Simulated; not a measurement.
Reactions of `CO[SiH2][SiH2]Cl`.

Isolated molecules relaxed with PBE0-D4/def2-TZVP; ΔE leaves out vibrations. CCSD(T)/CBS adds triple-zeta CCSD(T) − MP2 to the extrapolated MP2 energy (def2 sets, frozen cores). This one scheme is used for every species. Each species was taken in one conformer, which may not be the lowest.

Order these by ΔE at CCSD(T)/CBS, lowest first. (Estimate.)
A. `CO[SiH2][SiH2]Cl` + NH₃ → `CO[SiH2]N` + `[SiH3]Cl`
B. `CO[SiH2][SiH2]Cl` + `C[O][Al]([OH])[Cl]` → `O[SiH2][SiH2]Cl` + `C[O][Al]([Cl])[O]C`
C. `CO[SiH2][SiH2]Cl` + `S[SiH2]Cl` → `CO[SiH2]S[SiH2]Cl` + `[SiH3]Cl`
D. `CO[SiH2][SiH2]Cl` + propane → `CC(C)C` + `O[SiH2][SiH2]Cl`

C (-0.84 eV), A (-0.75 eV), D (-0.65 eV), B (+0.06 eV).

Largest T1 diagnostic: 0.011, for `C[O][Al]([Cl])[O]C`.

Wall-clock times of runs on species here: PBE0-D4/def2-TZVP vibrational analysis (8 runs), 7.5 s to 3.2 min each. They ran on 2 to 4 threads of various AMD EPYC, Arm Neoverse and Intel Xeon processors (where recorded). Some shared hosts; development build.
